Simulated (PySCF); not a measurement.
PySCF job for C8H10, SMILES c1cc(C)ccc1C, PBE/def2-SVP. Geometry optimised at PBE0-D3(BJ)/def2-SVP.

```python
import numpy as np
from pyscf import gto, scf, dft, lo
from pyscf.data import radii
from pyscf.prop.polarizability import rks as pol

mol = gto.M(
    atom='''
    C     2.91883303    0.11899526    0.08921259
    C     1.42046590    0.04117694    0.03355045
    C     0.70192035    0.63796166   -1.00813976
    C    -0.68906383    0.59033368   -1.04530887
    C    -1.41972044   -0.05606827   -0.04237939
    C    -2.92073658   -0.08120626   -0.06637634
    C    -0.70090362   -0.65933491    0.99521509
    C     0.69019982   -0.61168698    1.03239672
    H     3.35903188    0.15582992   -0.91808737
    H     3.24883373    1.02652861    0.62255717
    H     3.34867756   -0.74401744    0.61835061
    H     1.24356079    1.14620404   -1.81127795
    H    -1.22061146    1.06181153   -1.87709149
    H    -3.31733589   -0.98498958    0.41898292
    H    -3.34008413    0.78734964    0.46910184
    H    -3.30882860   -0.04769459   -1.09491813
    H    -1.24174320   -1.18323839    1.78876207
    H     1.22253161   -1.09881071    1.85459724
    ''',
    basis='def2-SVP',
    charge=0,
    spin=0,
    max_memory=1600,
    verbose=4,
)
mf = dft.RKS(mol, xc='pbe').density_fit(auxbasis='def2-universal-jkfit')
mf.grids.level = 3
mf.conv_tol = 1e-10
mf.max_cycle = 100
mf.kernel()
mf.analyze()

# [left out here: the lines that compute and print the populations, bond orders and multipoles]
```

Program output:

```
PySCF version 2.14.0

[INPUT] verbose = 4
[INPUT] num. atoms = 18
[INPUT] num. electrons = 58
[INPUT] charge = 0
[INPUT] spin (= nelec alpha-beta = 2S) = 0
[INPUT] symmetry False subgroup None
[INPUT] Mole.unit = angstrom
[INPUT] Symbol           X                Y                Z      unit          X                Y                Z       unit  Magmom
[INPUT]  1 C      2.918833030000   0.118995260000   0.089212590000 AA    5.515795030034   0.224868451521   0.168587361963 Bohr   0.0
[INPUT]  2 C      1.420465900000   0.041176940000   0.033550450000 AA    2.684291520284   0.077813139248   0.063401161856 Bohr   0.0
[INPUT]  3 C      0.701920350000   0.637961660000  -1.008139760000 AA    1.326437222759   1.205572815373  -1.905108041685 Bohr   0.0
[INPUT]  4 C     -0.689063830000   0.590333680000  -1.045308870000 AA   -1.302141921044   1.115568977307  -1.975347479879 Bohr   0.0
[INPUT]  5 C     -1.419720440000  -0.056068270000  -0.042379390000 AA   -2.682882805047  -0.105953674578  -0.080085440426 Bohr   0.0
[INPUT]  6 C     -2.920736580000  -0.081206260000  -0.066376340000 AA   -5.519392218199  -0.153457591000  -0.125433103751 Bohr   0.0
[INPUT]  7 C     -0.700903620000  -0.659334910000   0.995215090000 AA   -1.324515881516  -1.245962404265   1.880683955134 Bohr   0.0
[INPUT]  8 C      0.690199820000  -0.611686980000   1.032396720000 AA    1.304288631024  -1.155920866162   1.950947052699 Bohr   0.0
[INPUT]  9 H      3.359031880000   0.155829920000  -0.918087370000 AA    6.347650296883   0.294475870813  -1.734933687722 Bohr   0.0
[INPUT] 10 H      3.248833730000   1.026528610000   0.622557170000 AA    6.139405973949   1.939857931930   1.176462548184 Bohr   0.0
[INPUT] 11 H      3.348677560000  -0.744017440000   0.618350610000 AA    6.328083467877  -1.405989193500   1.168513301858 Bohr   0.0
[INPUT] 12 H      1.243560790000   1.146204040000  -1.811277950000 AA    2.349989312348   2.166011718470  -3.422819260964 Bohr   0.0
[...]
MO #109 energy= 1.6739457017343    occ= 0
MO #110 energy= 1.67908940115179   occ= 0
MO #111 energy= 1.68773785657275   occ= 0
MO #112 energy= 1.70934274015408   occ= 0
MO #113 energy= 1.72742760368563   occ= 0
MO #114 energy= 1.72831039322294   occ= 0
MO #115 energy= 1.73194914636532   occ= 0
MO #116 energy= 1.73465859590266   occ= 0
MO #117 energy= 1.7595764168461    occ= 0
MO #118 energy= 1.76846828780966   occ= 0
MO #119 energy= 1.79741688525494   occ= 0
MO #120 energy= 1.80573640433267   occ= 0
MO #121 energy= 1.81680983846184   occ= 0
MO #122 energy= 1.91576590132367   occ= 0
MO #123 energy= 1.92678329604706   occ= 0
MO #124 energy= 1.93982218041114   occ= 0
MO #125 energy= 1.94350221341122   occ= 0
MO #126 energy= 1.95754085040983   occ= 0
MO #127 energy= 2.01157416021853   occ= 0
MO #128 energy= 2.01619959323819   occ= 0
MO #129 energy= 2.02632290240366   occ= 0
MO #130 energy= 2.06573987831727   occ= 0
MO #131 energy= 2.0928240619703    occ= 0
MO #132 energy= 2.09884946825999   occ= 0
MO #133 energy= 2.17020935138371   occ= 0
MO #134 energy= 2.19286914569946   occ= 0
MO #135 energy= 2.22438238533224   occ= 0
MO #136 energy= 2.23944584819217   occ= 0
MO #137 energy= 2.24141737214418   occ= 0
MO #138 energy= 2.27477454678889   occ= 0
MO #139 energy= 2.31567918492606   occ= 0
MO #140 energy= 2.34124635224668   occ= 0
MO #141 energy= 2.38275562761254   occ= 0
MO #142 energy= 2.3927285334141    occ= 0
MO #143 energy= 2.45347635179391   occ= 0
MO #144 energy= 2.48168809264308   occ= 0
MO #145 energy= 2.54590060088116   occ= 0
MO #146 energy= 2.55438693799439   occ= 0
MO #147 energy= 2.56108068304542   occ= 0
MO #148 energy= 2.57563730937187   occ= 0
MO #149 energy= 2.65011049539375   occ= 0
MO #150 energy= 2.6509819040363    occ= 0
MO #151 energy= 2.65342643246549   occ= 0
MO #152 energy= 2.77357298500038   occ= 0
MO #153 energy= 2.77927752975703   occ= 0
MO #154 energy= 2.81045067946143   occ= 0
MO #155 energy= 2.85046636780898   occ= 0
MO #156 energy= 2.85970483145417   occ= 0
MO #157 energy= 2.87227442218437   occ= 0
MO #158 energy= 2.93649464213871   occ= 0
MO #159 energy= 2.95589169419454   occ= 0
MO #160 energy= 3.04628933627987   occ= 0
MO #161 energy= 3.18287894978807   occ= 0
MO #162 energy= 3.50898051784652   occ= 0
 ** Mulliken pop on meta-lowdin orthogonal AOs  **
 ** Mulliken pop  **
pop of  0 C 1s            1.99980
pop of  0 C 2s            1.01037
pop of  0 C 3s            0.00439
pop of  0 C 2px           1.03691
pop of  0 C 2py           1.11738
pop of  0 C 2pz           1.12004
pop of  0 C 3px           0.00405
pop of  0 C 3py           0.00360
pop of  0 C 3pz           0.00386
pop of  0 C 3dxy          0.00053
pop of  0 C 3dyz          0.00078
pop of  0 C 3dz^2         0.00071
pop of  0 C 3dxz          0.00048
pop of  0 C 3dx2-y2       0.00084
pop of  1 C 1s            1.99982
pop of  1 C 2s            0.93961
pop of  1 C 3s            0.00498
pop of  1 C 2px           1.00702
pop of  1 C 2py           0.99580
pop of  1 C 2pz           1.01903
pop of  1 C 3px           0.00365
pop of  1 C 3py           0.00256
pop of  1 C 3pz           0.00425
pop of  1 C 3dxy          0.00079
pop of  1 C 3dyz          0.00099
pop of  1 C 3dz^2         0.00068
pop of  1 C 3dxz          0.00110
pop of  1 C 3dx2-y2       0.00075
pop of  2 C 1s            1.99982
pop of  2 C 2s            0.97133
pop of  2 C 3s            0.00517
pop of  2 C 2px           1.04496
pop of  2 C 2py           1.02683
pop of  2 C 2pz           1.05072
pop of  2 C 3px           0.00628
pop of  2 C 3py           0.00257
pop of  2 C 3pz           0.00477
pop of  2 C 3dxy          0.00064
pop of  2 C 3dyz          0.00090
pop of  2 C 3dz^2         0.00062
pop of  2 C 3dxz          0.00087
pop of  2 C 3dx2-y2       0.00095
pop of  3 C 1s            1.99982
pop of  3 C 2s            0.97137
pop of  3 C 3s            0.00517
pop of  3 C 2px           1.04446
pop of  3 C 2py           1.02519
pop of  3 C 2pz           1.05278
pop of  3 C 3px           0.00630
pop of  3 C 3py           0.00260
pop of  3 C 3pz           0.00473
pop of  3 C 3dxy          0.00063
pop of  3 C 3dyz          0.00089
pop of  3 C 3dz^2         0.00061
pop of  3 C 3dxz          0.00088
pop of  3 C 3dx2-y2       0.00097
pop of  4 C 1s            1.99982
pop of  4 C 2s            0.93961
pop of  4 C 3s            0.00498
pop of  4 C 2px           1.00695
pop of  4 C 2py           0.99585
pop of  4 C 2pz           1.01905
pop of  4 C 3px           0.00365
pop of  4 C 3py           0.00256
pop of  4 C 3pz           0.00425
pop of  4 C 3dxy          0.00080
pop of  4 C 3dyz          0.00098
pop of  4 C 3dz^2         0.00069
pop of  4 C 3dxz          0.00109
pop of  4 C 3dx2-y2       0.00075
pop of  5 C 1s            1.99980
pop of  5 C 2s            1.01037
pop of  5 C 3s            0.00439
pop of  5 C 2px           1.03702
pop of  5 C 2py           1.11728
pop of  5 C 2pz           1.12002
pop of  5 C 3px           0.00405
pop of  5 C 3py           0.00361
pop of  5 C 3pz           0.00386
pop of  5 C 3dxy          0.00058
pop of  5 C 3dyz          0.00073
pop of  5 C 3dz^2         0.00078
pop of  5 C 3dxz          0.00043
pop of  5 C 3dx2-y2       0.00082
pop of  6 C 1s            1.99982
pop of  6 C 2s            0.97134
pop of  6 C 3s            0.00517
pop of  6 C 2px           1.04489
pop of  6 C 2py           1.03076
pop of  6 C 2pz           1.04687
pop of  6 C 3px           0.00629
pop of  6 C 3py           0.00259
pop of  6 C 3pz           0.00475
pop of  6 C 3dxy          0.00066
pop of  6 C 3dyz          0.00092
pop of  6 C 3dz^2         0.00062
pop of  6 C 3dxz          0.00084
pop of  6 C 3dx2-y2       0.00094
pop of  7 C 1s            1.99982
pop of  7 C 2s            0.97138
pop of  7 C 3s            0.00517
pop of  7 C 2px           1.04448
pop of  7 C 2py           1.02905
pop of  7 C 2pz           1.04890
pop of  7 C 3px           0.00629
pop of  7 C 3py           0.00263
pop of  7 C 3pz           0.00471
pop of  7 C 3dxy          0.00065
pop of  7 C 3dyz          0.00091
pop of  7 C 3dz^2         0.00060
pop of  7 C 3dxz          0.00086
pop of  7 C 3dx2-y2       0.00096
pop of  8 H 1s            0.88728
pop of  8 H 2s            0.00657
pop of  8 H 2px           0.00024
pop of  8 H 2py           0.00007
pop of  8 H 2pz           0.00072
pop of  9 H 1s            0.88067
pop of  9 H 2s            0.00677
pop of  9 H 2px           0.00016
pop of  9 H 2py           0.00062
pop of  9 H 2pz           0.00024
pop of  10 H 1s           0.88761
pop of  10 H 2s           0.00655
pop of  10 H 2px          0.00024
pop of  10 H 2py          0.00054
pop of  10 H 2pz          0.00025
pop of  11 H 1s           0.89336
pop of  11 H 2s           0.00711
pop of  11 H 2px          0.00029
pop of  11 H 2py          0.00046
pop of  11 H 2pz          0.00070
pop of  12 H 1s           0.89336
pop of  12 H 2s           0.00711
pop of  12 H 2px          0.00028
pop of  12 H 2py          0.00043
pop of  12 H 2pz          0.00074
pop of  13 H 1s           0.88740
pop of  13 H 2s           0.00656
pop of  13 H 2px          0.00021
pop of  13 H 2py          0.00060
pop of  13 H 2pz          0.00022
pop of  14 H 1s           0.88066
pop of  14 H 2s           0.00677
pop of  14 H 2px          0.00020
pop of  14 H 2py          0.00057
pop of  14 H 2pz          0.00025
pop of  15 H 1s           0.88749
pop of  15 H 2s           0.00656
pop of  15 H 2px          0.00021
pop of  15 H 2py          0.00007
pop of  15 H 2pz          0.00075
pop of  16 H 1s           0.89335
pop of  16 H 2s           0.00711
pop of  16 H 2px          0.00029
pop of  16 H 2py          0.00047
pop of  16 H 2pz          0.00068
pop of  17 H 1s           0.89335
pop of  17 H 2s           0.00711
pop of  17 H 2px          0.00028
pop of  17 H 2py          0.00044
pop of  17 H 2pz          0.00072
 [note: PySCF takes these on meta-Lowdin orbitals]
 ** Mulliken atomic charges  **
charge of    0C =     -0.30374
charge of    1C =      0.01896
charge of    2C =     -0.11644
charge of    3C =     -0.11640
charge of    4C =      0.01896
charge of    5C =     -0.30374
charge of    6C =     -0.11647
charge of    7C =     -0.11642
charge of    8H =      0.10512
charge of    9H =      0.11154
charge of   10H =      0.10480
charge of   11H =      0.09808
charge of   12H =      0.09809
charge of   13H =      0.10501
charge of   14H =      0.11155
charge of   15H =      0.10492
charge of   16H =      0.09809
charge of   17H =      0.09809
Dipole moment(X, Y, Z, Debye): -0.00528,  0.10655,  0.06187
Mulliken charges [ 0.0396 -0.0518 -0.0113 -0.0113 -0.0518  0.0396 -0.0113 -0.0113  0.0258
  0.0442  0.0248 -0.0301 -0.03    0.0255  0.0442  0.0252 -0.0301 -0.03  ] spin [0. 0. 0. 0. 0. 0. 0. 0. 0. 0. 0. 0. 0. 0. 0. 0. 0. 0.]
lowdin charges [-0.0601 -0.0361 -0.0323 -0.0323 -0.0361 -0.0601 -0.0324 -0.0324  0.034
  0.0417  0.0336  0.0258  0.0258  0.0339  0.0417  0.0338  0.0258  0.0258] spin [0. 0. 0. 0. 0. 0. 0. 0. 0. 0. 0. 0. 0. 0. 0. 0. 0. 0.]
meta_lowdin charges [-0.3037  0.019  -0.1164 -0.1164  0.019  -0.3037 -0.1165 -0.1164  0.1051
  0.1115  0.1048  0.0981  0.0981  0.105   0.1115  0.1049  0.0981  0.0981] spin [0. 0. 0. 0. 0. 0. 0. 0. 0. 0. 0. 0. 0. 0. 0. 0. 0. 0.]
IAO charges [-0.4098  0.0132 -0.1509 -0.1508  0.0132 -0.4098 -0.1509 -0.1508  0.1411
  0.1472  0.1408  0.1346  0.1346  0.141   0.1472  0.1409  0.1346  0.1346] spin [0. 0. 0. 0. 0. 0. 0. 0. 0. 0. 0. 0. 0. 0. 0. 0. 0. 0.]
bond order C1-C2: Mayer 1.076, Wiberg (Lowdin) 1.058
bond order C2-C3: Mayer 1.382, Wiberg (Lowdin) 1.419
bond order C3-C4: Mayer 1.376, Wiberg (Lowdin) 1.478
bond order C2-C5: Mayer 0.087, Wiberg (Lowdin) 0.108
bond order C4-C5: Mayer 1.382, Wiberg (Lowdin) 1.419
bond order C5-C6: Mayer 1.076, Wiberg (Lowdin) 1.058
bond order C3-C7: Mayer 0.084, Wiberg (Lowdin) 0.112
bond order C5-C7: Mayer 1.382, Wiberg (Lowdin) 1.420
bond order C2-C8: Mayer 1.382, Wiberg (Lowdin) 1.420
bond order C4-C8: Mayer 0.084, Wiberg (Lowdin) 0.112
bond order C7-C8: Mayer 1.375, Wiberg (Lowdin) 1.477
bond order C1-H9: Mayer 0.952, Wiberg (Lowdin) 0.951
bond order C1-H10: Mayer 0.946, Wiberg (Lowdin) 0.944
bond order C1-H11: Mayer 0.953, Wiberg (Lowdin) 0.952
bond order C3-H12: Mayer 0.978, Wiberg (Lowdin) 0.926
bond order C4-H13: Mayer 0.978, Wiberg (Lowdin) 0.926
bond order C6-H14: Mayer 0.953, Wiberg (Lowdin) 0.952
bond order C6-H15: Mayer 0.946, Wiberg (Lowdin) 0.944
bond order C6-H16: Mayer 0.953, Wiberg (Lowdin) 0.952
bond order C7-H17: Mayer 0.978, Wiberg (Lowdin) 0.926
bond order C8-H18: Mayer 0.978, Wiberg (Lowdin) 0.926
dipole / D [-0.0053  0.1066  0.0619] traceless quadrupole (Buckingham) / D A [[ 4.7573  0.4234  0.2535]
 [ 0.4234 -4.3303 -3.8212]
 [ 0.2535 -3.8212 -0.427 ]]
ESP charges [-0.4726  0.2999 -0.2602 -0.2486  0.3092 -0.4838 -0.2663 -0.2379  0.1254
  0.1353  0.1247  0.1478  0.1442  0.1282  0.1382  0.1269  0.1481  0.1414]
Isotropic polarizability 85.8400806538
Polarizability anisotropy 52.715047056
 [note: PySCF takes this from the diagonal elements only; the axes here are not the principal ones (the yz element is -18.94 bohr^3), so the true anisotropy is larger]
```

Self-consistency was reached.

Cost: very roughly 110 core-seconds.
